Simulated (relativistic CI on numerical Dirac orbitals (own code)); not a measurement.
# Sensitivity of the levels of Lv38+ to α and to the nuclear radius

Calculated at this level of theory: Dirac-Coulomb-Breit CI, separate exchange-only KLI orbitals for each configuration, derivatives by finite differences, unscaled Slater integrals, QED left out (own radial code, finite nucleus).

Configuration list (outside the closed core [Kr] 4d10 4f14 5s2): 5p6 5d10, 5p6 5d9 5f, 5p6 5d9 6s, 5p5 5d10 5f, 5p6 5d9 6p. Double excitations out of closed p, d and f shells are left out; levels of such configurations are missing from the list, as are those of other unlisted configurations, and high levels can miss mixing partners.

With x = (α/α₀)² − 1 an excitation energy changes as ω = ω₀ + qx; K = 2q/ω₀ is the relative enhancement. Terms are leading LS components, so labels can repeat. The field-shift factor is F = δν/δ⟨r²⟩ for the transition from the lowest level.

Lowest level 5p6 5d10 1S_0.

| Level | ω₀ (cm⁻¹) | q (cm⁻¹) | F (GHz/fm²) |
| --- | --- | --- | --- |
| 5p6 5d9 5f 3P°_0 | 1729121 | -10200 | 426 |
| 5p6 5d9 5f 3P°_1 | 1754139 | -5143 | 434 |
| 5p6 5d9 5f 3H°_5 | 1782469 | -11560 | 433 |
| 5p6 5d9 5f 3D°_2 | 1786126 | -9821 | 437 |
| 5p6 5d9 5f 3F°_3 | 1806083 | -10450 | 438 |
| 5p6 5d9 5f 3G°_4 | 1810023 | -11380 | 436 |
| 5p6 5d9 5f 3H°_6 | 1864091 | 70560 | 505 |
| 5p6 5d9 5f 1D°_2 | 1871053 | 71050 | 506 |
| 5p6 5d9 5f 3F°_4 | 1898808 | 70440 | 509 |
| 5p6 5d9 5f 3G°_5 | 1911990 | 69860 | 511 |
| 5p6 5d9 5f 3D°_3 | 1919570 | 69280 | 512 |
| 5p6 5d9 5f 3D°_1 | 1987454 | 147600 | 553 |
| 5p6 5d9 6s 3D_3 | 2144680 | -2.373e+06 | 20800 |

At this charge energies of transitions that change n are usually good to better than 1 %, and those within a shell (Δn = 0) to a few per cent.

**Question.** Which transition from the lowest level has the largest |K|?

**Answer.** 5p6 5d9 6s 3D_3 at 2144680 cm⁻¹, K = -2.21.
